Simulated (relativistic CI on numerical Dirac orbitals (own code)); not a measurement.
**Line list: Electric-dipole lines, Cm62+**

Method of calculation: Dirac-Coulomb-Breit CI, orbitals from a KLI potential per configuration, QED by a radiative potential, unscaled Slater integrals (own radial code, finite nucleus).

CI space (outside the closed core [Ar] 3d10): 4s2 4p4, 4s2 4p3 4d, 4s 4p5, 4p6, 4s2 4p3 4f, 4s 4p4 4d, 4s 4p4 4f, 4s2 4p2 4d 4f, 4s 4p3 4d2, 4p5 4d, 4p5 4f, 4s 4p3 4f2, 4p4 4d 4f, 4s2 4p3 5s, 4s2 4p2 4f 5s, 4s2 4p3 5p, 4s 4p3 4d 5s, 4p5 5s, 4s2 4p3 5d, 4s 4p4 5s, 4s2 4p3 5f, 4s 4p4 5p, 4s2 4p3 5g, 4p4 4f 5s, 4s 4p4 5d, 4s 4p4 5f, 4s2 4p3 6s, 4s2 4p2 4d2, 4s2 4p 4d3, 4s2 4p 4d2 4f, 4s 4p2 4d3, 4s 4p2 4d2 4f, 4s2 4p 4d2 5s, 4s2 4p2 4f2, 4s2 4p 4d 4f2, 4s2 4p 4f3, 4s 4p2 4d 4f2, 4s 4p2 4f3, 4s2 4p 4f2 5s, 4s2 4p2 5s2, 4s2 4p 4d 5s2, 4s2 4p 4f 5s2, 4s 4p2 4d 5s2, 4s 4p2 4f 5s2. Double excitations out of closed p, d and f shells are left out; levels of such configurations are missing from the list, as are those of other unlisted configurations, and high levels can miss mixing partners. These lack a partner that the ground configuration has and come out too high: 4s2 4p3 5p, 4s2 4p3 5d, 4s 4p4 5s, 4s2 4p3 5f, 4s 4p4 5p.

```tsv
λ vac (Å)	Lower	Upper	A (s⁻¹)	gf	Branching (%)
18.676	4s2 4p2 4d2 3F_2 [13]	4s2 4p 4d3 3D°_1 [233]	1.40e+13	2.20e+00	67.5
18.763	4s2 4p3 4d 3D°_2 [3]	4s2 4p2 4d2 3D_1 [89]	8.99e+12	1.42e+00	49.7
18.906	4s2 4p3 4d 3F°_3 [6]	4s 4p4 4d 1D_2 [91]	6.38e+12	1.71e+00	58.8
18.910	4s2 4p3 4d 3F°_3 [6]	4s2 4p2 4d2 3F_3 [90]	1.21e+13	4.52e+00	81.5
18.938	4s2 4p3 4d 3D°_3 [9]	4s2 4p2 4d2 3P_2 [145]	1.17e+13	3.13e+00	83.1
18.942	4s2 4p3 4d 3F°_3 [6]	4s 4p4 4d 3D_3 [88]	4.69e+12	1.77e+00	54.2
18.963	4s2 4p3 4d 3D°_2 [3]	4s2 4p2 4d2 1D_2 [85]	4.68e+12	1.26e+00	57.8
18.967	4s2 4p3 4d 3F°_4 [7]	4s2 4p2 4d2 3D_3 [131]	1.28e+13	4.84e+00	98.0
18.993	4s2 4p2 4d2 1G_4 [17]	4s2 4p 4d3 3F°_3 [309]	9.18e+12	3.47e+00	88.4
19.024	4s2 4p3 4f 3G_4 [24]	4s2 4p2 4d 4f 3D°_3 [364]	1.27e+13	4.83e+00	85.1
19.044	4s2 4p2 4d2 1G_4 [17]	4s2 4p 4d3 1G°_4 [306]	9.24e+12	4.52e+00	67.6
19.055	4s2 4p3 4f 3G_5 [28]	4s2 4p2 4d 4f 3F°_4 [377]	1.23e+13	6.04e+00	88.7
19.061	4s2 4p3 4f 3G_4 [24]	4s2 4p2 4d 4f 3F°_4 [362]	9.67e+12	4.74e+00	72.8
19.077	4s2 4p4 3P_2 [1]	4s2 4p3 4d 3P°_1 [37]	1.40e+13	2.30e+00	99.3
19.081	4s2 4p3 4f 3F_4 [30]	4s2 4p2 4d 4f 3D°_3 [378]	1.25e+13	4.78e+00	90.1
19.114	4s2 4p3 4d 3D°_2 [8]	4s2 4p2 4d2 3P_1 [133]	1.11e+13	1.82e+00	93.8
19.126	4s2 4p3 4d 3F°_4 [7]	4s2 4p2 4d2 3F_4 [127]	1.17e+13	5.78e+00	96.9
19.157	4s2 4p4 3P_2 [1]	4s2 4p3 4d 3D°_2 [36]	1.20e+13	3.29e+00	100.0
19.168	4s2 4p3 4d 3F°_4 [7]	4s2 4p2 4d2 3G_5 [124]	9.94e+12	6.02e+00	99.9
19.176	4s2 4p4 1S_0 [2]	4s2 4p3 4d 3D°_1 [39]	1.18e+13	1.94e+00	96.3
19.200	4s2 4p3 4f 3F_4 [30]	4s2 4p2 4d 4f 3G°_4 [374]	9.35e+12	4.65e+00	72.7
19.207	4s2 4p3 4d 3D°_2 [8]	4s2 4p2 4d2 1F_3 [130]	9.12e+12	3.53e+00	94.7
19.236	4s2 4p4 3P_2 [1]	4s2 4p3 4d 3D°_3 [35]	9.92e+12	3.85e+00	100.0
19.286	4s2 4p3 4f 3F_3 [29]	4s2 4p2 4d 4f 3D°_3 [369]	1.06e+13	4.14e+00	92.0
19.286	4s2 4p3 4f 3F_3 [29]	4s2 4p2 4d 4f 3G°_4 [368]	8.21e+12	4.12e+00	72.2
19.329	4s2 4p3 4f 3G_5 [28]	4s2 4p2 4d 4f 3G°_5 [367]	7.36e+12	4.54e+00	65.0
19.350	4s2 4p3 4d 3D°_3 [9]	4s2 4p2 4d2 3F_3 [137]	6.10e+12	2.40e+00	75.9
19.376	4s2 4p3 4f 3G_5 [28]	4s2 4p2 4d 4f 3H°_6 [366]	8.43e+12	6.17e+00	96.3
19.442	4s2 4p4 1D_2 [12]	4s2 4p3 4d 1F°_3 [172]	7.55e+12	3.00e+00	99.9
19.507	4s2 4p2 4d2 3F_2 [13]	4s2 4p 4d3 3F°_2 [210]	9.08e+12	2.59e+00	97.3
19.601	4s2 4p3 4d 3D°_3 [9]	4s2 4p2 4d2 3F_4 [132]	5.38e+12	2.79e+00	71.1
19.805	4s2 4p3 4d 3D°_2 [3]	4s2 4p2 4d2 3G_3 [77]	3.42e+12	1.41e+00	90.5
19.880	4s2 4p3 4d 3F°_3 [6]	4s2 4p2 4d2 3H_4 [78]	2.92e+12	1.56e+00	98.7
21.476	4s2 4p3 4d 3D°_2 [3]	4s 4p4 4d 3G_3 [62]	2.59e+12	1.25e+00	38.5
21.693	4s2 4p3 4d 3F°_4 [7]	4s 4p4 4d 3F_4 [84]	2.82e+12	1.79e+00	62.9
21.707	4s2 4p3 4d 3F°_3 [6]	4s 4p4 4d 3G_3 [62]	3.99e+12	1.97e+00	59.4
21.718	4s2 4p2 4d2 3F_2 [13]	4s 4p3 4d2 3G°_3 [186]	7.33e+12	3.63e+00	97.6
21.992	4s2 4p2 4d2 1G_4 [17]	4s 4p3 4d2 3G°_5 [219]	4.30e+12	3.43e+00	88.3
22.484	4s2 4p4 3P_2 [1]	4s 4p5 3P°_2 [15]	2.76e+12	1.05e+00	98.0
33.546	4s2 4p3 4d 3G°_4 [32]	4s2 4p3 4f 3H_5 [148]	2.93e+12	5.44e+00	99.6
34.514	4s2 4p3 4d 3F°_3 [6]	4s2 4p3 4f 3G_4 [24]	1.49e+12	2.40e+00	99.0
35.095	4s2 4p3 4d 3D°_2 [3]	4s2 4p3 4f 3F_3 [21]	9.91e+11	1.28e+00	93.9
36.438	4s2 4p4 1D_2 [12]	4s2 4p3 4d 1F°_3 [52]	2.14e+12	2.99e+00	98.1
36.887	4s2 4p4 3P_2 [1]	4s2 4p3 4d 3D°_3 [9]	1.69e+12	2.42e+00	100.0
38.331	4s2 4p3 4d 3D°_3 [9]	4s2 4p2 4d2 3F_4 [38]	1.81e+12	3.58e+00	83.5
```

Terms are leading LS components. Brackets give the number of a level in order of energy, since labels repeat. The list gives strong lines, with weight on those to low levels, without lines whose two gauges differ by over a factor of 2.5, among the lowest 400 of 11239 levels, so that lines to higher ones, which can be the strongest, are missing. Levels whose partners in the same complex of configurations lie outside the list can be far off, and so can their lines. Rates are taken at the computed energies, electric ones in the length gauge.

At this charge energies of transitions that change n are usually good to better than 1 %, and those within a shell (Δn = 0) to a few per cent.

**Question.** From the table, what is the radiative lifetime of 4s 4p4 4d 3G_3?

**Answer.** The listed rates from this level add up to about 6.58e+12 s⁻¹, 98 % of its decay; with all channels τ = 1.49e-13 s.

LS names give the leading component of a level, which can be under half, so a name can repeat, a term be missing and a line seem to break the LS rules.

The calculation behind this took 27 s (wall time) on one thread of Arm Neoverse V1. The host was shared with other jobs.
